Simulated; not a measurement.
Problem. Coherent X-ray form factor from a spherical all-electron density. Method: scalar-relativistic Kohn-Sham, PBE, spin-polarised, spherical densities, finite nucleus; Fermi nuclear charge, rms radius of each element as measured or else 0.836 A^(1/3) + 0.57 fm; computed with a radial shooting solver on a logarithmic mesh with Libxc functionals.

sin(theta)/lambda (1/angstrom)  f0 (electrons)
0.05                                    81.061
0.1                                     78.509
0.15                                    74.948
0.2                                     70.980
0.25                                    66.996
0.3                                     63.181
0.4                                     56.261
0.5                                     50.318
0.6                                     45.288
0.8                                     37.381
1                                       31.296
1.25                                    25.269
1.5                                     20.783
2                                       15.632

The species is in the configuration that NIST lists as its ground one. Which atom or ion scatters so?

Solution. The polonium ion Po2+, [Hg] 6p2. Extrapolating in s^2 from the first two rows gives f0(0) = 81.9, near the electron count 82; among species with that count, the fall with angle is slower the higher Z, and the table is that of Z = 84; from so few rows the species is fixed only to a neighbour or two.

Time and hardware: the run behind this needed 0.25 s of wall time on one thread (processor not recorded).
